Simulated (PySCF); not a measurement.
Screening by computed properties: pick the candidate that meets the target.

Species are written as SMILES; each is one conformer at its optimised geometry, gas phase, non-relativistic unless stated. Electronic properties by PySCF.

The conformers computed, where there is a choice (atom-mapped SMILES and torsion angles):
- `[CH3:1][CH2:2][P:3]([CH3:4])[c:5]1[cH:6][cH:7][cH:8][cH:9][n:10]1`: C1–C2–P3–C4 173°, C2–P3–C5–C6 -130°
- `[CH3:1][CH2:2][CH2:3][CH2:4][P@:5]([CH3:6])(=[O:7])[CH2:8][CH3:9]`: C1–C2–C3–C4 180°, C2–C3–C4–P5 174°, C3–C4–P5–C6 72°, C4–P5–C8–C9 179°
- `[SiH3:1][S:2][c:3]1[cH:4][cH:5][o:6][n:7]1`: Si1–S2–C3–C4 180°
- `[CH3:1][CH2:2][c:3]1[p:4][cH:5][n:6][c:7]([CH3:8])[c:9]1[CH3:10]`: C1–C2–C3–P4 98°
- `[CH3:1][CH2:2][CH2:3][P@@H:4](=[O:5])[C@H:6]([CH3:7])[CH2:8][CH3:9]`: C1–C2–C3–P4 62°, C2–C3–P4–O5 45°, C3–P4–C6–C7 -56°, P4–C6–C8–C9 -61°
- `[CH3:1][c:2]1[cH:3][cH:4][p:5][cH:6][c:7]1[N:8]([CH3:9])[CH3:10]`: C6–C7–N8–C9 -112°
- `[CH3:1][C:2]#[C:3][C:4]1=[C:5]([CH2:6][CH2:7][OH:8])[SiH2:9][SiH2:10]1`: C4–C5–C6–C7 150°, C5–C6–C7–O8 53°, H–O8–C7–C6 58°

Question: Wanted: dipole moment between 2.3 D and 2.7 D (PBE0/pcSseg-1) and HOMO energy above -6.9 eV (PBE0/pcSseg-1), at GFN2-xTB geometries. Which candidate meets both?
A. `CCc1pcnc(C)c1C`
B. `CN(C)c1cpccc1C`
C. `[SiH3]Sc1ccon1`
D. `CCCC[P@](C)(=O)CC`
E. `CCP(C)C1=CC=CC=N1`
F. `CCC[P@@H](=O)[C@H](C)CC`

Answer: B. Computed values:
| species | dipole moment | HOMO energy |
| --- | --- | --- |
| [SiH3]Sc1ccon1 | 1.65 D | -7.03 eV |
| CCP(C)C1=CC=CC=N1 | 2.01 D | -6.55 eV |
| CN(C)c1cpccc1C | 2.63 D | -6.07 eV |
| CCc1pcnc(C)c1C | 2.86 D | -6.77 eV |
| CCC[P@@H](=O)[C@H](C)CC | 3.53 D | -7.50 eV |
| CCCC[P@](C)(=O)CC | 3.81 D | -7.38 eV |

Question: Wanted: smallest rotational constant above 0.7 GHz (GFN2-xTB) and HOMO–LUMO gap above 5.6 eV (PBE0/pcSseg-1), at GFN2-xTB geometries. Which candidate meets both?
A. `[SiH3]SC1=NOC=C1`
B. `CCCC[P@](C)(=O)CC`
C. `CC#CC1=C(CCO)[SiH2][SiH2]1`
D. `CCC1=PC=NC(C)=C1C`
E. `CCP(C)C1=CC=CC=N1`

Answer: A. Computed values:
```
                   species  smallest rotational constant  HOMO–LUMO gap
CC#CC1=C(CCO)[SiH2][SiH2]1                     0.428 GHz        5.68 eV
         CCCC[P@](C)(=O)CC                     0.554 GHz        8.35 eV
         CCC1=PC=NC(C)=C1C                     0.685 GHz        5.28 eV
         CCP(C)C1=CC=CC=N1                     0.743 GHz        5.48 eV
          [SiH3]SC1=NOC=C1                     1.016 GHz        6.39 eV
```

Cost: 7 timed runs behind this (PBE0/pcSseg-1 NMR shielding; inputs of 12 to 26 atoms) took 37 s to 1.7 min of wall time each (median 70 s), on one thread of various AMD EPYC and Arm Neoverse processors (where recorded). Some hosts were shared with other jobs.
